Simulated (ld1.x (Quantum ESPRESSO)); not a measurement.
# LDA (PZ) TM dataset for chlorine (Cl), scalar-relativistic all-electron reference.

ld1.x (Quantum ESPRESSO) 7.5 was run on this input:

```
&input
   title='Cl', zed=17., rel=1, dft='PZ', iswitch=3,
   config='[Ne] 3s2 3p5 3d-2',
   nld=3, rlderiv=1.20, eminld=-4.0, emaxld=5.0, deld=0.02
 /
 &inputp
   pseudotype=2, tm=.true., lloc=0,
   nlcc=.true., rcore=0.50,
   file_pseudopw='Cl.UPF', file_wfcaegen='ae.wfc', file_wfcncgen='nc.wfc', file_beta='beta', file_chi='chi'
 /
3
3P  2  1   5.00   0.00  1.00  1.00  0.0
3D  3  2  -2.00  -0.05  0.85  0.85  0.0
3S  1  0   2.00   0.00  1.10  1.10  0.0
 &test
   configts(1)='3s2 3p5'
 /
```

Command:

```bash
ld1.x < Cl.in > Cl.out
```

Output (shortened: banner, matrices, multipoles, cross overlaps and the repeated all-electron block are left out):

```
Program LD1 v.7.5
     --------------------------- All-electron run ----------------------------

     Cl
     scalar relativistic calculation

     atomic number is 17.00
     dft =PZ   lsd =0 sic =0 latt =0  beta=0.20 tr2=1.0E-14
     Exchange-correlation= PZ
                           (   1   1   0   0   0   0   0)
     mesh =1157 r(mesh) = 101.16842 a.u. xmin = -7.00 dx = 0.01250
     1 Ry =  13.60569312 eV, c = 137.03599908

     n l     nl                  e(Ry)          e(Ha)          e(eV)
     1 0     1S 1( 2.00)      -201.5300      -100.7650     -2741.9553
     2 0     2S 1( 2.00)       -18.5018        -9.2509      -251.7299
     2 1     2P 1( 6.00)       -14.0849        -7.0425      -191.6350
     3 0     3S 1( 2.00)        -1.5210        -0.7605       -20.6939
     3 1     3P 1( 5.00)        -0.6398        -0.3199        -8.7053

     final scf error:  8.0E-15 reached in  30 iterations

     Etot =    -920.230930 Ry,    -460.115465 Ha,  -12520.379635 eV

     Ekin =     923.657422 Ry,     461.828711 Ha,   12566.999434 eV
     Encl =   -2197.088344 Ry,   -1098.544172 Ha,  -29892.909770 eV
     Eh   =     406.623062 Ry,     203.311531 Ha,    5532.388597 eV
     Exc  =     -53.423070 Ry,     -26.711535 Ha,    -726.857896 eV

     normalization and overlap integrals

     s(1S/1S) =  1.000000  <r> =   0.0912  <r2> =    0.0112  r(max) =   0.0596
     s(2S/2S) =  1.000000  <r> =   0.4460  <r2> =    0.2364  r(max) =   0.3649
     s(2P/2P) =  1.000000  <r> =   0.4077  <r2> =    0.2073  r(max) =   0.3025
     s(3S/3S) =  1.000000  <r> =   1.5362  <r2> =    2.7532  r(max) =   1.2735
     s(3P/3P) =  1.000000  <r> =   1.8450  <r2> =    4.1130  r(max) =   1.4252

     ------------------------ End of All-electron run ------------------------

     --------------------- Generating NC pseudopotential ---------------------

      Generating local pot.: lloc=0, matching radius rcloc =   1.1000

      Computing core charge for nlcc:

       r > 0.50 : true rho core
       r < 0.50 : rho core = a sin(br)/r    a=  36.92  b=   4.85

      Integrated core pseudo-charge :   6.20

      Wfc   3P  rcut= 0.992  Using Troullier-Martins method

      Wfc   3D  rcut= 0.854  Using Troullier-Martins method

     ------------------- End of pseudopotential generation -------------------

     Computing logarithmic derivative in   1.20389
     Computing logarithmic derivative in   1.20389
     Computing the partial wave expansion
       no projector for channel:   0
     R is outside the sphere for l=    1 j= 0.00
     R is outside the sphere for l=    2 j= 0.00

     ---------------------- Testing the pseudopotential ----------------------

     Cl
     scalar relativistic calculation

     atomic number is 17.00   valence charge is  7.00
     dft =PZ   lsd =0 sic =0 latt =0  beta=0.20 tr2=1.0E-14
     mesh =1157 r(mesh) = 101.16842 xmin = -7.00 dx = 0.01250

     n l     nl             e AE (Ry)        e PS (Ry)    De AE-PS (Ry)
     1 0     3S   1( 2.00)       -1.52098       -1.52098        0.00001
     2 1     3P   1( 5.00)       -0.63983       -0.63979       -0.00004

     eps = 6.6E-16  iter = 11

     Etot =    -920.230930 Ry,    -460.115465 Ha,  -12520.379635 eV
     Etotps =   -46.236235 Ry,     -23.118118 Ha,    -629.076031 eV

     Ekin =      11.447109 Ry,       5.723555 Ha,     155.745856 eV
     Encl =     -58.126129 Ry,     -29.063064 Ha,    -790.846271 eV
     Ehrt =      25.285807 Ry,      12.642903 Ha,     344.030927 eV
     Ecxc =     -22.530817 Ry,     -11.265409 Ha,    -306.547388 eV
     (Ecc =     -16.182736 Ry,      -8.091368 Ha,    -220.177341 eV)
     Epseu=      -2.312205 Ry,      -1.156103 Ha,     -31.459156 eV

     ---------------------- End of pseudopotential test ----------------------
```

Generation and configuration tests took about 1.4 s on one core of a shared server CPU.

Transferability test of the new file with ld1.x, input:

```
&input
   title='Cl', zed=17., rel=1, dft='PZ', iswitch=2,
   config='[Ne] 3s2 3p5 3d-2'
 /
 &test
   file_pseudo='Cl.UPF', nconf=10,
   configts(1)='3s2 3p5',
   configts(2)='3s2 3p4',
   configts(3)='3s2 3p3',
   configts(4)='3s2 3p2',
   configts(5)='3s1 3p5',
   configts(6)='3s2 3p1',
   configts(7)='3s1 3p6',
   configts(8)='3s2 3p4.5',
   configts(9)='3s2 3p5', lsdts(9)=1,
   configts(10)='3s2 3p4', lsdts(10)=1
 /
```

```bash
ld1.x < Cl.test.in > Cl.test.out
```

Pseudopotential blocks of its output, shortened (energy terms left out; the distinct warnings before each block abridged to one line each):

```
     ---------------------- Testing the pseudopotential ----------------------

     n l     nl             e AE (Ry)        e PS (Ry)    De AE-PS (Ry)
     1 0     3S   1( 2.00)       -1.52098       -1.52098        0.00001
     2 1     3P   1( 5.00)       -0.63983       -0.63979       -0.00004

     eps = 1.1E-15  iter = 11

     Etot =    -920.230930 Ry,    -460.115465 Ha,  -12520.379635 eV
     Etotps =   -46.236235 Ry,     -23.118118 Ha,    -629.076029 eV

     ---------------------- End of pseudopotential test ----------------------

          BEWARE! Errors in PS-KS equations
     ---------------------- Testing the pseudopotential ----------------------

     n l     nl             e AE (Ry)        e PS (Ry)    De AE-PS (Ry)
     1 0     3S   1( 2.00)       -2.35650       -2.35531       -0.00120
     2 1     3P   1( 4.00)       -1.43407       -1.43310       -0.00097

     eps = 9.3E-15  iter = 16

     Etot =    -919.204028 Ry,    -459.602014 Ha,  -12506.407922 eV
     Etotps =   -45.209665 Ry,     -22.604833 Ha,    -615.108829 eV
     dEtot_ae =       1.026902 Ry
     dEtot_ps =       1.026570 Ry,   Delta E=       0.000332 Ry

     ---------------------- End of pseudopotential test ----------------------

          ---------------------- Testing the pseudopotential ----------------------

     n l     nl             e AE (Ry)        e PS (Ry)    De AE-PS (Ry)
     1 0     3S   1( 2.00)       -3.29786       -3.29426       -0.00360
     2 1     3P   1( 3.00)       -2.33468       -2.33174       -0.00294

     eps = 8.1E-15  iter =  9

     Etot =    -917.327770 Ry,    -458.663885 Ha,  -12480.880132 eV
     Etotps =   -43.335125 Ry,     -21.667563 Ha,    -589.604419 eV
     dEtot_ae =       2.903160 Ry
     dEtot_ps =       2.901110 Ry,   Delta E=       0.002050 Ry

     ---------------------- End of pseudopotential test ----------------------

          BEWARE! Errors in PS-KS equations
     ---------------------- Testing the pseudopotential ----------------------

     n l     nl             e AE (Ry)        e PS (Ry)    De AE-PS (Ry)
     1 0     3S   1( 2.00)       -4.32494       -4.31786       -0.00708  !
     2 1     3P   1( 2.00)       -3.32330       -3.31752       -0.00578  !

     eps = 5.1E-16  iter =  9

     Etot =    -914.505764 Ry,    -457.252882 Ha,  -12442.484780 eV
     Etotps =   -40.517228 Ry,     -20.258614 Ha,    -551.264976 eV
     dEtot_ae =       5.725166 Ry
     dEtot_ps =       5.719007 Ry,   Delta E=       0.006159 Ry

     ---------------------- End of pseudopotential test ----------------------

          BEWARE! Errors in PS-KS equations
     ---------------------- Testing the pseudopotential ----------------------

     n l     nl             e AE (Ry)        e PS (Ry)    De AE-PS (Ry)
     1 0     3S   1( 1.00)       -2.40330       -2.40135       -0.00195
     2 1     3P   1( 5.00)       -1.47445       -1.47311       -0.00134

     eps = 6.0E-15  iter = 18

     Etot =    -918.278374 Ry,    -459.139187 Ha,  -12493.813763 eV
     Etotps =   -44.284419 Ry,     -22.142209 Ha,    -602.520212 eV
     dEtot_ae =       1.952556 Ry
     dEtot_ps =       1.951817 Ry,   Delta E=       0.000739 Ry

     ---------------------- End of pseudopotential test ----------------------

          BEWARE! Errors in PS-KS equations
     ---------------------- Testing the pseudopotential ----------------------

     n l     nl             e AE (Ry)        e PS (Ry)    De AE-PS (Ry)
     1 0     3S   1( 2.00)       -5.42404       -5.41322       -0.01082  !
     2 1     3P   1( 1.00)       -4.38710       -4.37861       -0.00849  !

     eps = 5.8E-16  iter =  7

     Etot =    -910.656609 Ry,    -455.328305 Ha,  -12390.114366 eV
     Etotps =   -36.675031 Ry,     -18.337516 Ha,    -498.989220 eV
     dEtot_ae =       9.574321 Ry
     dEtot_ps =       9.561204 Ry,   Delta E=       0.013117 Ry

     ---------------------- End of pseudopotential test ----------------------

          ---------------------- Testing the pseudopotential ----------------------

     n l     nl             e AE (Ry)        e PS (Ry)    De AE-PS (Ry)
     1 0     3S   1( 1.00)       -1.56889       -1.56833       -0.00056
     2 1     3P   1( 6.00)       -0.67904       -0.67879       -0.00025

     eps = 5.5E-15  iter = 12

     Etot =    -919.345387 Ry,    -459.672693 Ha,  -12508.331203 eV
     Etotps =   -45.350805 Ry,     -22.675403 Ha,    -617.029142 eV
     dEtot_ae =       0.885543 Ry
     dEtot_ps =       0.885430 Ry,   Delta E=       0.000114 Ry

     ---------------------- End of pseudopotential test ----------------------

          BEWARE! Errors in PS-KS equations
     ---------------------- Testing the pseudopotential ----------------------

     n l     nl             e AE (Ry)        e PS (Ry)    De AE-PS (Ry)
     1 0     3S   1( 2.00)       -1.92373       -1.92327       -0.00046
     2 1     3P   1( 4.50)       -1.02204       -1.02166       -0.00038

     eps = 8.6E-15  iter = 15

     Etot =    -919.816841 Ry,    -459.908420 Ha,  -12514.745667 eV
     Etotps =   -45.822203 Ry,     -22.911102 Ha,    -623.442836 eV
     dEtot_ae =       0.414089 Ry
     dEtot_ps =       0.414032 Ry,   Delta E=       0.000057 Ry

     ---------------------- End of pseudopotential test ----------------------

          ---------------------- Testing the pseudopotential ----------------------

     n l     nl             e AE (Ry)        e PS (Ry)    De AE-PS (Ry)
     1 0     3S   1( 1.00)       -1.54928       -1.54947        0.00019
     2 1     3P   1( 3.00)       -0.66499       -0.66493       -0.00006
     1 0     3S   2( 1.00)       -1.48747       -1.48735       -0.00012
     2 1     3P   2( 2.00)       -0.61024       -0.61026        0.00003

     eps = 4.6E-15  iter =  9

     Etot =    -920.244599 Ry,    -460.122300 Ha,  -12520.565618 eV
     Etotps =   -46.249885 Ry,     -23.124943 Ha,    -629.261744 eV
     dEtot_ae =      -0.013670 Ry
     dEtot_ps =      -0.013650 Ry,   Delta E=      -0.000020 Ry

     ---------------------- End of pseudopotential test ----------------------

          ---------------------- Testing the pseudopotential ----------------------

     n l     nl             e AE (Ry)        e PS (Ry)    De AE-PS (Ry)
     1 0     3S   1( 1.00)       -2.41572       -2.41502       -0.00070
     2 1     3P   1( 3.00)       -1.48859       -1.48759       -0.00100
     1 0     3S   2( 1.00)       -2.27347       -2.27219       -0.00128
     2 1     3P   2( 1.00)       -1.35817       -1.35758       -0.00059

     eps = 9.1E-15  iter = 14

     Etot =    -919.268705 Ry,    -459.634353 Ha,  -12507.287899 eV
     Etotps =   -45.274142 Ry,     -22.637071 Ha,    -615.986084 eV
     dEtot_ae =       0.962225 Ry
     dEtot_ps =       0.962093 Ry,   Delta E=       0.000132 Ry

     ---------------------- End of pseudopotential test ----------------------
```
